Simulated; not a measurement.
The numbers below are computed, except where a source is named.
All-electron atom: At2+ in [Xe] 4f14 5d9 6s2 6p4 (not the ground configuration). Code: a radial shooting solver on a logarithmic mesh with Libxc functionals. Model: non-relativistic Kohn-Sham, TPSS, spin-unpolarised, spherical densities, point nucleus; meta-GGA in the generalised Kohn-Sham scheme; relativity is left out, which matters for an element this heavy.

Normalised radial functions P(r) = r R(r), r in bohr:

r	5s	6s
0.002283	0.1113	0.0454
0.00307	0.1392	0.0569
0.004128	0.1695	0.0692
0.005594	0.1991	0.0813
0.007521	0.2191	0.0895
0.01019	0.2185	0.0892
0.0137	0.1817	0.0741
0.01857	0.0905	0.0369
0.02497	-0.0539	-0.0221
0.03384	-0.2304	-0.0942
0.0455	-0.3513	-0.1434
0.06166	-0.3028	-0.1231
0.0829	-0.0203	-0.0071
0.1124	0.3760	0.1544
0.1511	0.4972	0.2007
0.2031	0.0763	0.0235
0.2752	-0.5914	-0.2458
0.3701	-0.6529	-0.2435
0.5015	0.1853	0.1297
0.6743	1.0996	0.4379
0.9139	1.2459	0.2251
1.229	0.7338	-0.3669
1.665	0.2357	-0.8018
2.239	0.0420	-0.7549
3.034	0.0033	-0.4117
4.079	0.0001	-0.1306
5.529	0.0000	-0.0210
7.433	0.0000	-0.0015

5s: eigenvalue -174.54 eV, 4 radial nodes at r = 0.0226, 0.0842, 0.210, 0.476 bohr, <r> = 0.877 bohr, 90 % of the charge inside 1.24 bohr. 6s: eigenvalue -34.202 eV, 5 radial nodes at r = 0.0226, 0.0840, 0.208, 0.459, 1.03 bohr, <r> = 2.06 bohr, 90 % of the charge inside 2.92 bohr.

Cost: the calculation behind this took 0.16 s of wall time on one thread (processor not recorded).
